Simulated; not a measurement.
Results of a calculation; reference values are marked as such.
Coulomb parameter of the 3d shell of the manganese ion Mn2+ in the model configuration [Ar] 3d4 4p1, as a second difference U = [E(n + 0.5) + E(n - 0.5) - 2 E(n)] / (0.5)^2 with all orbitals relaxed. "Bare": the charge of the atom changes with n. "Screened": the 4p shell takes up the change at fixed total charge, which measures U(3d,3d) + U(4p,4p) - 2 U(3d,4p). Code: a radial shooting solver on a logarithmic mesh with Libxc functionals. Model: scalar-relativistic Kohn-Sham, PBEsol, spin-unpolarised, spherical densities, point nucleus. Estimate both.

Answer. U(bare) = 16.688 eV, U(screened by 4p) = 5.091 eV, against the Slater integral F0(3d,3d) = 23.653 eV with frozen orbitals.

Run times: 5 timed runs behind this took 0.12 to 0.13 s of wall time each (median 0.12 s), on one thread (processor not recorded).
